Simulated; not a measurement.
Results of a calculation; reference values are marked as such.
The curium ion Cm4+, configuration [Rn] 5f6 (the NIST ground configuration). Level of theory: scalar-relativistic Kohn-Sham, SCAN, spin-polarised, spherical densities, finite nucleus; open shells are filled with parallel spins first (spin-orbit coupling, left out, can overturn this in heavy ions); meta-GGA in the generalised Kohn-Sham scheme; Fermi nuclear charge, rms radius 5.8153 fm (a radial shooting solver on a logarithmic mesh with Libxc functionals).

Normalised radial functions P(r) = r R(r), r in bohr:

```
   r/bohr * 5d up, o 5d down, + 5f up (the largest magnitude, 1.31, reaches the edge; | marks zero, & curves that meet)
0.0006971                             &
 0.001082                             &
 0.001681                             &
 0.002589                             &
 0.004019                             &
 0.006241                             &
 0.009613                             &
  0.01493                             +&
  0.02318                             + &
   0.0357                             +    &
  0.05543                             |+       &
  0.08607                             |  +       &
   0.1326                             |   &  +
   0.2058                 &           |          +
   0.3196                  &          |      +
   0.4923                      +      |             &
   0.7644         +                   |                          &
    1.187          +                  |             &
    1.828                   +         | *o
    2.839                          +  &
    4.408                             &
```

5d up: eigenvalue -164.97 eV, 2 radial nodes at r = 0.147, 0.398 bohr, <r> = 0.801 bohr, 90 % of the charge inside 1.16 bohr. 5d down: eigenvalue -161.04 eV, 2 radial nodes at r = 0.147, 0.398 bohr, <r> = 0.801 bohr, 90 % of the charge inside 1.16 bohr. 5f up: eigenvalue -47.690 eV, 1 radial node at r = 0.400 bohr, <r> = 1.14 bohr, 90 % of the charge inside 1.77 bohr.

Timing: the calculation behind this took 0.36 s (wall time) on one thread (processor not recorded).
